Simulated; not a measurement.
Reactions of C₂H₆FISi, SMILES `C[Si](C)(F)I`.

Calculated with an electronic-structure code (gas phase, PBE0-D4/def2-TZVP geometries, no zero-point term in ΔE). CBS: MP2 limit from def2 TZ/QZ plus the TZ coupled-cluster correction, frozen cores. This one scheme is used for every species. DFT in def2-TZVPP. def2 core potentials past Kr. For I, Sn outer-core shells are correlated without core-valence functions, which leaves a few kJ/mol of doubt a bond. One conformer a species, not always the lowest.

```
                                                                                 reaction  ωB97M-V (kJ/mol)
                                              `C[Si](C)(F)I` + H–F → `C[Si](F)(F)I` + CH₄              -146
                                                           `C[Si](C)(F)I` → `C[SiH](I)CF`               259
                                  `C[Si](C)(F)I` + toluene → `C[Si](C)(C)F` + `Ic1ccccc1`               102
                                                         `C[Si](C)(F)I` → `FI` + `C[Si]C`               626
                                                 `C[Si](C)(F)I` + H₂ → `C[SiH](C)I` + H–F               129
                            `C[Si](C)(F)I` + `C=C[SiH2]S` → `C[Si](C)(F)S` + `C=C[SiH2]I`                 4
                                               `C[Si](C)(F)I` + CH₄ → `C[Si](C)(C)F` + HI                94
`C[Si](C)(F)I` + `[CH3][Sn]([F])([F])[C]#N` → `C[Si](C)(F)C#N` + `[CH3][Sn]([F])([F])[I]`               -52
                                               `C[Si](C)(F)I` + H–F → `C[Si](C)(F)F` + HI               -69
                                                         `C[Si](C)(F)I` → `CI` + `C[Si]F`               343
```

(1) Give the CCSD(T)/CBS values in the same order. (An estimate is asked.)

Largest T1 diagnostic: 0.014, for `[CH3][Sn]([F])([F])[C]#N`.

Results:

(1) The calculation gave: -141, 263, 99, 637, 123, 4, 99, -53, -61, 348 kJ/mol.

Wall times of runs on species here (2 to 15 atoms): PBE0-D4/def2-TZVPP single point (22 runs), 0.05 to 12 s each on 2 to 4 threads, plus one NVIDIA H100 GPU for 2 of the runs; PBE0-D4/def2-TZVP vibrational analysis (20 runs), 0.15 s to 4 min each on 2 to 4 threads, plus one NVIDIA H100 GPU for 3 of the runs. They ran on various AMD EPYC and Arm Neoverse processors (where recorded). Some hosts and some GPUs were shared, and the program was a development build.
